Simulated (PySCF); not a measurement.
Compound: Al(NMe3)F3, C3H9AlF3N.
Bonds: Al1–N2, Al1–F15, Al1–F16, Al1–F17, N2–C3, N2–C4, N2–C5. Hydrogens: H6, H7, H8 on C3; H9, H10, H11 on C4; H12, H13, H14 on C5.

Level of theory: TDDFT B3LYP/def2-SVPD, vertical, gas phase, core orbitals frozen in the response in PySCF. Isolated species at its PBE0-D3(BJ)/def2-SVP geometry, gas phase.

**Question.** Predict the UV-vis stick spectrum at this level.

**Answer.** 

| state | E (eV) | ν̃ (cm⁻¹) | f | main configurations (H = HOMO, L = LUMO) |
| --- | --- | --- | --- | --- |
| S1 | 8.06 | 65050 | 0.011 | H→L (99%) |
| S2 | 8.92 | 71980 | 0.0000 | H-1→L (91%) |
| S3 | 8.94 | 72070 | 0.174 | H→L+1 (98%) |
| S4 | 9.24 | 74530 | 0.0002 | H-3/H-2→L (≥91%) |
| S5 | 9.24 | 74560 | 0.0002 | H-3/H-2→L (≥91%) |
| S6 | 9.25 | 74640 | 0.016 | H→L+2 (96%) |
| S7 | 9.26 | 74650 | 0.016 | H→L+3 (97%) |
| S8 | 9.42 | 75940 | 0.0009 | H→L+4 (96%) |
| S9 | 9.61 | 77480 | 0.039 | H-4→L (87%) |
| S10 | 9.61 | 77500 | 0.039 | H-5→L (87%) |
| S11 | 9.78 | 78860 | 0.0000 | H-1→L+1 (87%) |
| S12 | 9.84 | 79330 | 0.110 | H-6→L (93%) |
| S13 | 9.96 | 80350 | 0.0077 | H→L+5 (98%) |
| S14 | 9.97 | 80390 | 0.0073 | H→L+6 (98%) |

Triplets, Tamm–Dancoff:

```json
{"state": "T1", "E (eV)": "7.88", "λ (nm)": "157.4", "main configurations (H = HOMO, L = LUMO)": "H→L (95%)"}
{"state": "T2", "E (eV)": "8.77", "λ (nm)": "141.3", "main configurations (H = HOMO, L = LUMO)": "H→L+1 (94%)"}
{"state": "T3", "E (eV)": "8.81", "λ (nm)": "140.8", "main configurations (H = HOMO, L = LUMO)": "H-1→L (85%), H-1→L+1 (11%)"}
```

The lowest singlet comes at 154 nm (778 kJ/mol) in the vacuum ultraviolet; it is weak; its leading configuration is HOMO→LUMO (99%). The most intense listed level is S3 at 8.94 eV (139 nm, f = 0.174), 0.87 eV above S1. S4/S5/S6/S7, S9/S10 and S13/S14 lie within about 0.01 eV of each other in each set; the point group C3v has degenerate representations, and within a degenerate level the listed configurations can mix freely. Löwdin shares by element: HOMO nitrogen 41%, carbon 14% or more, aluminium 7% (atoms not listed hold the other 38%); LUMO aluminium 32%, carbon 26% (atoms not listed hold the other 42%). The listed states span 1.90 eV, and the widest gap between neighbours is 0.86 eV (S1 to S2). Orbital energies (eV): HOMO-3 -10.45, HOMO-2 -10.44, HOMO-1 -10.13, HOMO -9.23, LUMO -0.32, LUMO+1 0.51, LUMO+2 0.90. The oscillator strengths of these states sum to 0.422; summed over the whole spectrum of an exact calculation they would give the number of electrons, 74 (Thomas–Reiche–Kuhn). Orbitals of the list HOMO-3 to LUMO+2 that lie within 0.01 eV of each other are written together with a slash and their weights summed (≥ marks a lower bound); for degenerate orbitals outside that list single weights are arbitrary. Only the lowest 15 singlets were computed, as vertical energies without vibronic structure. The highest level found (10.07 eV, f 0.0002 so far) is left out, since the window may have cut off a degenerate partner.

Hardware: an Intel Xeon at 2.70 GHz with one thread, shared host with 64 logical CPUs at a one-minute load of 63. Cost: 2.1 min wall (with the writing of density and orbital grids), 1.0 GiB resident at most.
